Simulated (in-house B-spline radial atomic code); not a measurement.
What moves the levels of neutral livermorium ([Rn] 5f14 6d10 7s2 7p4)? Computed with a B-spline radial code for spherical atoms: Dirac-Hartree-Fock, average of configuration, Fermi nucleus of rms radius 6.12259 fm.

Baseline run (computed): total energy -52206.3737 hartree, 1s1/2 at -7795.348 hartree, 7p3/2 at -6.6917 eV with <r> = 3.346 bohr.

Scaling the speed of light c (a factor of 100 is close to the non-relativistic limit):

```json
{"c/c0": "0.95", "ΔE (hartree)": "-1519.4", "7p3/2 level (eV)": "-6.43022", "7p3/2 <r> (bohr)": "3.403"}
{"c/c0": "0.98", "ΔE (hartree)": "-549.51", "7p3/2 level (eV)": "-6.59195", "7p3/2 <r> (bohr)": "3.366"}
{"c/c0": "1.02", "ΔE (hartree)": "487.37", "7p3/2 level (eV)": "-6.78497", "7p3/2 <r> (bohr)": "3.329"}
{"c/c0": "3", "ΔE (hartree)": "7157.4", "7p3/2 level (eV)": "-8.30435", "7p3/2 <r> (bohr)": "3.182"}
{"c/c0": "100", "ΔE (hartree)": "7722.4", "7p3/2 level (eV)": "-8.43393", "7p3/2 <r> (bohr)": "3.179"}
```

Changing the nucleus:

| nucleus | ΔE (eV) |
| --- | --- |
| Gaussian nucleus of rms radius 6.12259 fm | -80.7 |
| uniform spherical nucleus of rms radius 6.12259 fm | 14.3 |
| Gaussian nucleus of rms radius 0.01 fm | -7450 |
| Fermi nucleus of rms radius 6.0001 fm | -153 |
| Fermi nucleus of rms radius 6.245 fm | 153 |

A larger nucleus binds the electrons less, roughly as the density at the nucleus times the change of the nuclear <r²>. At equal rms radius the shape enters only through higher moments. A radius of 0.01 fm is nearly a point.

Q: The nuclear charge is raised by 0.1. What does the Hellmann-Feynman theorem predict for the energy, and what is found?

A: dE/dZ ≈ -Σ<1/r>, which is -1273.49 at the start and -1276.21 at the end; their mean times 0.1 is -127.49 hartree, and the two runs differ by -127.35 hartree. The gap comes from the finite nucleus, inside which the potential is weaker than 1/r.

Cost: 12 timed runs behind this took 1.4 to 3.7 s of wall time each (median 2.2 s), on one thread (processor not recorded).
